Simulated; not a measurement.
Reactions of `[NH2][AlH][GaH2]`.

Computed with an electronic-structure code on PBE0-D4/def2-TZVP structures; ΔE is electronic, products minus reactants. CCSD(T)/CBS adds triple-zeta CCSD(T) − MP2 to the extrapolated MP2 energy (def2 sets, frozen cores). This one scheme is used for every species, atoms too. Open shells (•) are unrestricted, without spin–orbit coupling. Spin–orbit coupling would lower the free atoms: a little for Al; clearly for Ga. For Ga, Se outer-core shells are correlated without core-valence functions, so the limit isn't a true one: a few kJ/mol of doubt a bond, and 10 to 20 or more in all where bonds break to atoms. Scalar relativity is left out up to krypton. Each species was taken in one conformer, which may not be the lowest. Close contacts that the SMILES don't draw, and that count in the energies: Ga···O 2.22 Å in `CO[CH2][AlH][GaH2]`.

Order these by ΔE at CCSD(T)/CBS, lowest first. (Estimate.)
A. `[NH2][AlH][GaH2]` + `[OH][AlH2]` → `[AlH2][O][GaH2]` + `[NH2][AlH2]`
B. `[NH2][AlH][GaH2]` → Al• + Ga• + 5 H• + N•
C. `[NH2][AlH][GaH2]` + `C=N` → `C=[N][GaH2]` + `[NH2][AlH2]`
D. `[NH2][AlH][GaH2]` + HCl → `[NH2][AlH][Cl]` + `[GaH3]`
E. `[NH2][AlH][GaH2]` → `[NH2][AlH]`• + `[GaH2]`•
F. `[NH2][AlH][GaH2]` + H₂O → `[NH2][AlH][OH]` + `[GaH3]`
G. `[NH2][AlH][GaH2]` + H₂Se → `[GaH2][SeH]` + `[NH2][AlH2]`
H. `[NH2][AlH][GaH2]` + dimethyl ether → `CO[CH2][AlH][GaH2]` + NH₃

D (-34.6 kcal/mol), F (-26.3 kcal/mol), G (-23.6 kcal/mol), A (-14.7 kcal/mol), C (-2.2 kcal/mol), H (+21.8 kcal/mol), E (+69.5 kcal/mol), B (+514.7 kcal/mol).

Largest T1 diagnostic: 0.018, for Al•.

Wall times of runs on species here (2 to 13 atoms): PBE0-D4/def2-TZVP relaxation (18 runs), 0.65 to 74 s each on 2 to 4 threads, plus one NVIDIA H100 GPU for one of the runs; PBE0-D4/def2-TZVP vibrational analysis (17 runs), 0.8 s to 2.4 min each on 2 to 4 threads, plus one NVIDIA H100 GPU for one of the runs. They ran on various AMD EPYC, Arm Neoverse and Intel Xeon processors (where recorded). Some hosts and some GPUs were shared, and the program was a development build.
